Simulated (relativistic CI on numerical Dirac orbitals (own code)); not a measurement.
**Energy levels of Cm2+**

Method of calculation: Dirac-Coulomb-Breit CI, orbitals from a KLI potential per configuration, model QED (radiative potential, 1s self-energy scaled to tabulated hydrogen-like ionisation energies), valence Slater integrals scaled by 0.75 (own radial code, finite nucleus).

Configurations in the expansion (outside the closed core [Rn]): 5f8.

The lowest level is 5f8 7F_6, with 73 % of that term; Hund's rules for 5f8 give 7F with J = 6, in agreement.

| No. | Configuration | Term | J | E (cm⁻¹) | % | Next component (%) | jj configuration (%) |
| --- | --- | --- | --- | --- | --- | --- | --- |
| 1 | 5f8 | 7F | 6 | 0.0 | 73 | 22 5G | 5f5/2^5 5f7/2^3 (40) |
| 2 | 5f8 | 7F | 4 | 3515.6 | 50 | 27 5D | 5f7/2^2 (38) |
| 3 | 5f8 | 7F | 5 | 3953.3 | 82 | 12 5G | 5f5/2^5 5f7/2^3 (48) |
| 4 | 5f8 | 7F | 3 | 6071.4 | 70 | 18 5D | 5f5/2^5 5f7/2^3 (51) |
| 5 | 5f8 | 7F | 2 | 6480.7 | 62 | 22 5D | 5f5/2^4 5f7/2^4 (40) |
| 6 | 5f8 | 7F | 1 | 7708.6 | 72 | 22 5D | 5f5/2^5 5f7/2^3 (43) |
| 7 | 5f8 | 7F | 0 | 7906.7 | 70 | 23 5D | 5f5/2^4 5f7/2^4 (48) |
| 8 | 5f8 | 3H | 6 | 12584.4 | 20 | 14 3K | 5f7/2^2 (58) |
| 9 | 5f8 | 7F | 4 | 12693.0 | 42 | 34 5D | 5f5/2^4 5f7/2^4 (44) |
| 10 | 5f8 | 5L | 10 | 15807.9 | 66 | 26 3M | 5f5/2^5 5f7/2^3 (71) |
| 11 | 5f8 | 5G | 4 | 15943.3 | 22 | 21 5D | 5f5/2^5 5f7/2^3 (47) |
| 12 | 5f8 | 5L | 7 | 16718.6 | 24 | 23 5H | 5f5/2^5 5f7/2^3 (86) |
| 13 | 5f8 | 5H | 5 | 17117.8 | 31 | 26 5G | 5f5/2^5 5f7/2^3 (65) |
| 14 | 5f8 | 3P | 2 | 17448.9 | 42 | 26 7F | 5f7/2^2 (37) |
| 15 | 5f8 | 5G | 3 | 18120.4 | 44 | 20 5H | 5f5/2^5 5f7/2^3 (63) |
| 16 | 5f8 | 5L | 8 | 18212.1 | 45 | 19 3K | 5f5/2^5 5f7/2^3 (65) |
| 17 | 5f8 | 5L | 9 | 18398.4 | 67 | 14 5K | 5f5/2^4 5f7/2^4 (46) |
| 18 | 5f8 | 5L | 6 | 18680.9 | 37 | 21 3K | 5f5/2^4 5f7/2^4 (50) |
| 19 | 5f8 | 5G | 2 | 19587.0 | 69 | 22 3F | 5f5/2^5 5f7/2^3 (46) |
| 20 | 5f8 | 5F | 5 | 21128.4 | 35 | 24 5G | 5f5/2^5 5f7/2^3 (78) |
| 21 | 5f8 | 5I | 6 | 21198.4 | 26 | 23 3H | 5f5/2^5 5f7/2^3 (55) |
| 22 | 5f8 | 5L | 7 | 21303.2 | 39 | 36 5H | 5f5/2^4 5f7/2^4 (77) |
| 23 | 5f8 | 3P | 0 | 21463.5 | 38 | 35 1S | 5f5/2^5 5f7/2^3 (40) |
| 24 | 5f8 | 5D | 3 | 21697.4 | 48 | 17 5F | 5f5/2^3 5f7/2^5 (44) |
| 25 | 5f8 | 5F | 4 | 22451.5 | 37 | 20 5G | 5f5/2^4 5f7/2^4 (52) |
| 26 | 5f8 | 3H | 5 | 22467.8 | 24 | 20 3G | 5f5/2^5 5f7/2^3 (61) |
| 27 | 5f8 | 5I | 7 | 23263.2 | 28 | 28 3I | 5f5/2^5 5f7/2^3 (53) |
| 28 | 5f8 | 5I | 8 | 23573.5 | 48 | 35 5L | 5f5/2^4 5f7/2^4 (68) |
| 29 | 5f8 | 5I | 4 | 24189.8 | 41 | 28 5G | 5f5/2^4 5f7/2^4 (59) |
| 30 | 5f8 | 5F | 1 | 24454.1 | 34 | 22 3D | 5f5/2^5 5f7/2^3 (41) |
| 31 | 5f8 | 5F | 2 | 24701.3 | 29 | 27 5D | 5f5/2^5 5f7/2^3 (52) |
| 32 | 5f8 | 5H | 4 | 25039.6 | 41 | 21 3H | 5f5/2^4 5f7/2^4 (43) |
| 33 | 5f8 | 3O | 10 | 25254.1 | 32 | 23 1N | 5f5/2^4 5f7/2^4 (70) |
| 34 | 5f8 | 5D | 3 | 25338.3 | 48 | 23 5F | 5f5/2^3 5f7/2^5 (39) |
| 35 | 5f8 | 5G | 6 | 25560.4 | 45 | 32 5H | 5f5/2^4 5f7/2^4 (54) |
| 36 | 5f8 | 5K | 9 | 25637.8 | 50 | 20 3L | 5f5/2^4 5f7/2^4 (50) |
| 37 | 5f8 | 5F | 2 | 25772.4 | 27 | 22 5D | 5f5/2^4 5f7/2^4 (49) |
| 38 | 5f8 | 5H | 3 | 25867.3 | 57 | 25 5G | 5f5/2^4 5f7/2^4 (62) |
| 39 | 5f8 | 5I | 5 | 25878.1 | 25 | 24 5K | 5f5/2^4 5f7/2^4 (71) |
| 40 | 5f8 | 5H | 6 | 26200.2 | 32 | 17 5I | 5f5/2^4 5f7/2^4 (53) |
| 41 | 5f8 | 5K | 8 | 26318.9 | 51 | 25 3K | 5f5/2^5 5f7/2^3 (48) |
| 42 | 5f8 | 5G | 5 | 26842.8 | 27 | 25 3G | 5f5/2^5 5f7/2^3 (44) |
| 43 | 5f8 | 5D | 3 | 27003.4 | 30 | 25 3D | 5f5/2^5 5f7/2^3 (49) |
| 44 | 5f8 | 5F | 1 | 27190.2 | 38 | 27 5D | 5f5/2^3 5f7/2^5 (45) |
| 45 | 5f8 | 3I | 6 | 27719.8 | 24 | 23 5L | 5f5/2^3 5f7/2^5 (41) |

Energies count from the lowest computed level. Filled j subshells are mostly left out of the jj labels.

The mean weight of the leading LS term, summed over parents, in these 45 levels is 43 %, and that of the leading jj configuration (from the same eigenvectors) 53 %.

One configuration and one scale for all Slater integrals: terms of lower spin can come out thousands of cm⁻¹ low, and their order can be wrong.

LS names give the leading component of a level, which can be under half, so a name can repeat, a term be missing and a line seem to break the LS rules.

The run behind this took 0.58 s (wall time) on one thread (processor not recorded).
